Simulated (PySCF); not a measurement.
C2H3BCl2F2.
SMILES with atom numbers: `[F:1][C:2]([F:3])([Cl:4])[CH2:5][BH:6][Cl:7]` (hydrogens: H8, H9 on C5; H10 on B6)

Computed, not measured: PBE0-D3(BJ)/def2-SVP geometry optimisation, gas phase in PySCF 2.14.0.

Task: Give the optimised bond lengths and angles.

Result: 
```tsv
bond	length (pm)
F1–C2, C2–F3	133.9
C2–Cl4	178.8
C2–C5	150.5
C5–B6	157.0
B6–Cl7	174.6
C5–H8, C5–H9	110.3
B6–H10	120.2
```

Bonds in one row agree within 1 pm and their mean is given. A selection of angles:
```tsv
angle	degrees
F1–C2–F3	107.2
F1–C2–Cl4	107.8
F1–C2–C5	110.9
Cl4–C2–C5	112.0
C2–C5–B6	113.9
C2–C5–H8	109.1
B6–C5–H8	109.1
H8–C5–H9	105.5
C5–B6–Cl7	118.5
C5–B6–H10	124.1
Cl7–B6–H10	117.4
```

Torsions: F1–C2–C5–B6 60° (synclinal); C2–C5–B6–Cl7 -179° (antiperiplanar).

B6 (three-coordinate boron) is planar (angles 124.1°, 118.5° and 117.4°, sum 360.0°, 0.00 Å off the plane of its three neighbours).

PBE0-D3(BJ)/def2-SVP frequencies: not computed here. One conformer, not necessarily the lowest.

Run time: the PBE0-D3(BJ)/def2-SVP geometry optimisation behind this (10 atoms in its input) took 32 s of wall time on one thread of Arm Neoverse V2, with a peak memory of 0.52 GiB. The host was shared, so the time is rough.
